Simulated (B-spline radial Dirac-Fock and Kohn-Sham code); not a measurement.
## Auger decay of the M1 hole in Ac⁴⁺

System: actinium as Ac⁴⁺, configuration [Xe] 4f14 5d10 6s2 6p5.

Method: a relativistic independent-particle model: LDA orbitals of the hole state, radiative multipoles to third order, Auger rates from the Coulomb interaction with a continuum orbital, Dirac-Fock energies. Computed with a radial atomic solver. Kinetic energies are configuration averages from the vacuum level; the two-hole energies are estimated from single-hole states.

```
transition  kinetic energy (eV)  width (meV)  share (%)
   M1-M2O2                56.89          298        1.6
   M1-M3N3                66.53          957        5.1
   M1-M2O3                    –          372        2.0
   M1-M2O5                201.5          261        1.4
   M1-M4N1                265.8          521        2.8
   M1-M3N4                313.8          247        1.3
   M1-M3N5                350.5          537        2.9
   M1-M5N1                416.5          716        3.8
   M1-M3N6                678.3         4080       21.7
   M1-M3N7                688.1         4980       26.4
   M1-M3O1                735.3          233        1.2
   M1-M3O2                796.6          234        1.2
   M1-M5N4               1014.2          259        1.4
   M1-M5N5               1051.9          354        1.9
   M1-M5N6               1379.4          233        1.2
   M1-M5N7               1390.1          354        1.9
```

A dash stands for an energy that rests on an unreliable hole state.

Coster-Kronig rates are the weakest part of this model and often come out 1.5 to 2.5 times too large. The listed channels hold 78 % of the non-radiative rate. Summed by principal shells, of 18.8 eV in all: MMN 77.4 %, MMO 12.7 %, MNN 6.4 %, MMP 1.7 %, MNO 1.5 %.
